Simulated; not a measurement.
Results of a calculation; reference values are marked as such.
Initial-state core-level shifts of the nobelium ion No+ when its valence configuration changes from [Rn] 5f14 7s1. Level of theory: Dirac Kohn-Sham, PBEsol, spin-unpolarised, spherical densities, finite nucleus; open shells are shared between the two j in proportion to 2j + 1; Fermi nuclear charge, rms radius 5.9 fm (estimated from 0.836 A^(1/3) + 0.57 fm) (a radial shooting solver on a logarithmic mesh with Libxc functionals). Shifts are changes of the shell-averaged eigenvalues in eV (positive: less bound); the change of the density at the nucleus, which sets a Mossbauer isomer shift, is in e/bohr^3, on a base of 1.447e+07.

valence                1s       4d       4f       6s  density at nucleus
5f13 7s2           -6.859   -7.467   -7.497   -5.646                +753
5f13.5 7s1.5       -3.333   -3.625   -3.639   -2.782                +352
5f13 6d1 7s1       -5.720   -6.266   -6.300   -4.349                +272
5f14 7s0.5 7p0.5   -0.926   -0.906   -0.905   -0.941                -185
5f14 6d1           +0.674   +0.729   +0.727   +0.842                -387
5f12.5 7s1.5 7p1  -12.332  -13.247  -13.295  -10.331                +766
5f13 6d0.5 7s1.5   -6.267   -6.844   -6.876   -4.976                +507
5f12.5 7s2 7p0.5  -11.453  -12.383  -12.433   -9.461                +989

Time and hardware: 9 timed runs behind this took 0.17 to 0.2 s of wall time each (median 0.19 s), on one thread (processor not recorded).
